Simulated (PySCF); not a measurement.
Al(Cl)2(OH)(MeCN) (C₂H₄AlCl₂NO), SMILES CC#N.[OH][Al]([Cl])[Cl] (of its parts, which are bonded in the computed structure), neutral, multiplicity 1.

Coordinates come from a PBE-D3(BJ)/def2-SVP optimisation. The values are those of a single conformer.

Method: PySCF with TDA-B3LYP/def2-SVPD.

Vertical excitations. Isolated molecule, no solvent.

Computed excitation energies, oscillator strengths and character:
| state | energy (eV) | λ (nm) | f | main pairs |
|---|---|---|---|---|
| S1 | 5.20 | 239 | 0.003 | HOMO→LUMO 99 % |
| S2 | 5.20 | 238 | 0.003 | HOMO→LUMO+1 100 % |
| S3 | 5.54 | 224 | 0.002 | HOMO−1→LUMO 99 % |
| S4 | 5.59 | 222 | 0.019 | HOMO−1→LUMO+1 87 % |
| S5 | 5.69 | 218 | 0.001 | HOMO−2→LUMO+1 100 % |
| S6 | 5.75 | 216 | 0.035 | HOMO−2→LUMO 84 % |
| S7 | 5.82 | 213 | 0.000 | HOMO−3→LUMO 81 %, HOMO−4→LUMO+1 19 % |
| S8 | 5.84 | 212 | 0.002 | HOMO−3→LUMO+1 62 %, HOMO−4→LUMO 36 % |
| S9 | 5.86 | 212 | 0.022 | HOMO−4→LUMO 62 %, HOMO−3→LUMO+1 33 % |
| S10 | 5.89 | 211 | 0.012 | HOMO−4→LUMO+1 80 %, HOMO−3→LUMO 18 % |
| T1 | 5.16 | 240 | 0 | HOMO→LUMO 99 % |
| T2 | 5.17 | 240 | 0 | HOMO→LUMO+1 99 % |
| T3 | 5.42 | 229 | 0 | HOMO−1→LUMO+1 87 % |
| T4 | 5.49 | 226 | 0 | HOMO−1→LUMO 92 % |
Triplets are in the Tamm–Dancoff approximation.
